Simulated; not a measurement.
CH3Cl3NNb, SMILES `C[N]=[Nb]([Cl])([Cl])[Cl]`. Total charge 0; spin multiplicity 1. Nb: def2 effective core potential.

Cartesian coordinates in Å:
```
C 0.529 0.725 -1.371
N 0.073 0.096 -0.185
Nb -0.485 -0.665 1.256
Cl 0.024 0.767 2.969
Cl 0.644 -2.652 1.406
Cl -2.741 -0.953 0.992
H 0.013 1.678 -1.519
H 1.605 0.916 -1.310
H 0.337 0.086 -2.239
```

List the harmonic frequencies (cm⁻¹, unscaled) at PBE0-D4/def2-TZVP. (An estimate is asked.)

The program gave: 61i, 92, 92, 100, 100, 127, 316, 316, 385, 441, 441, 656, 1098, 1098, 1373, 1438, 1464, 1464, 3028, 3105, 3105.

Is this a minimum?

No: 1 imaginary mode, so it is a saddle point.

Wall time of a run on this molecule: PBE0-D4/def2-TZVP vibrational analysis, 4.3 min. It ran on 4 threads of Arm Neoverse V2. Shared host; development build.
